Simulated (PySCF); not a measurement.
**Electric field gradients of `C=C(Br)N(C)C`, C₄H₈BrN**

Atom-mapped SMILES (the numbers label the heavy atoms): `[CH2:1]=[C:2]([Br:3])[N:4]([CH3:5])[CH3:6]`. Each H is labelled by its parent atom. Ha(C1) is cis to Br3; Hb(C1) is trans to Br3.

Method: field gradients with picture change at PBE0/pcJ-1 (dyall-v2z on Br), 2c X2C, spin–orbit coupling included (SNSO), gas phase, Gaussian nuclear model, structure from PBE0-D3(BJ)/def2-SVP; PySCF 2.14.0.

Quadrupole moments (barn): 79Br 0.313, 14N 0.02044. With this set bromine couplings come out about 5 to 10 % above microwave values.

Question: Give Vzz, the asymmetry η and eQq/h.

Answer: 
```
nucleus  atoms  Vzz (au)     η  eQq/h (MHz)
   79Br    Br3     7.959  0.06        585.4
    14N     N4    -1.223  0.06        -5.87
```

Question: Where would the pure NQR of 79Br at Br3 lie?

Answer: I = 3/2: ν = ½|eQq/h|(1 + η²/3)^½ = 293 MHz, an estimate for the free molecule; solids mostly lie some per cent lower.

Question: What do the heavy atoms' gradients become without picture change, and without relativity?

Answer: 
```tsv
atoms	with picture change	without	non-relativistic
Br3	7.959	8.227	7.468
```

Vzz in au. Without picture change the untransformed operator acts on decoupled orbitals, whose amplitude near the nucleus is too large.

Timing: of two timed runs behind this (PBE0/pcJ-1 Br:dyall-v2z NMR shielding; inputs of 14 atoms), the shorter needed 47 s of wall time and the longer 2.5 min, on one thread of Intel Xeon 6975P-C. The hosts were shared, so the times are rough.
